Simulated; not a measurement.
## Worked example: the barrier

An elementary step of C₂H₇AlO, closed shell (C₂H₇AlO ([CH3][CH2][AlH][OH]) → AlHO ([O][AlH]) + C₂H₆ (CC); bonds formed: C2–H5; bonds broken: Al1–C2, O4–H5). “Start” is the structure reached by relaxing down from the saddle towards the reactants; PBE0-D4/def2-TZVP structures. The saddle:

Al1  (-0.103, -0.575, 1.655)
C2  (-0.098, 0.696, -0.097)
C3  (0.033, -0.260, -1.279)
O4  (1.365, 0.004, 2.071)
H5  (0.830, 0.574, 0.846)
H6  (-1.385, -1.478, 1.763)
H7  (-1.154, 0.899, 0.149)
H8  (0.296, 1.687, -0.339)
H9  (1.085, -0.426, -1.520)
H10  (-0.462, 0.122, -2.175)
H11  (-0.408, -1.243, -1.076)
(Å)

Basis: def2-TZVPP and def2-QZVPP; cores frozen in the correlated methods.

Energies in eV:

| quantity | saddle | start |
| --- | --- | --- |
| Hartree–Fock, triple zeta (X = 3) | -10791.60884 | -10795.26428 |
| Hartree–Fock, quadruple zeta (X = 4) | -10792.02371 | -10795.67376 |
| MP2 correlation, X = 3 | -19.44310 | -18.51596 |
| MP2 correlation, X = 4 | -20.76372 | -19.83077 |
| CCSD(T) correlation, X = 3 | -21.02676 | -20.22746 |

(1) Work out the barrier at the basis limit: extrapolate Hartree–Fock as E(X) = E∞ + A exp(−7.88 √X) and the MP2 correlation as E(X) = E∞ + B X^−2.97 (the exponents that Neese and Valeev fitted for def2-TZVPP and QZVPP), then add CCSD(T) − MP2 in triple zeta.

T1 diagnostic: at most 0.023.

## Answers

(1) Each step is linear, so take the differences first (saddle − start): Hartree–Fock 3.65544 (X = 3) and 3.65005 (X = 4); MP2 correlation -0.92714 and -0.93295; CCSD(T) correlation -0.79930.
Two points give E∞ = E(4) + w [E(4) − E(3)], with w = 1/(exp(7.88 (2 − √3)) − 1) = 0.1377 for Hartree–Fock and w = 1/((4/3)^2.97 − 1) = 0.7407 for the correlation.
Hartree–Fock: 3.65005 + 0.1377 × (-0.00539) = 3.6493 eV.
MP2 correlation: -0.93295 + 0.7407 × (-0.00581) = -0.9373 eV.
CCSD(T) − MP2: -0.79930 − (-0.92714) = 0.1278 eV.
Sum: 3.6493 + (-0.9373) + 0.1278 = 2.8398 eV, or 65.49 kcal/mol. Plain CCSD(T) in triple zeta gives 2.8561 eV, so the larger basis shifts the result by -0.0163 eV.

Labels in which every atom is bracketed show which atoms are joined, not bond orders.

For scale, one of the runs: CCSD(T)/def2-TZVPP, 233 basis functions, launched by `dft run in.yaml --threads 4 --pin off --events-out ev --progress --plain --max-ram 9574MiB`. Hardware: 4 CPU threads of an AMD EPYC, shared host. Wall time 98 s; peak host memory 4.1 GiB.
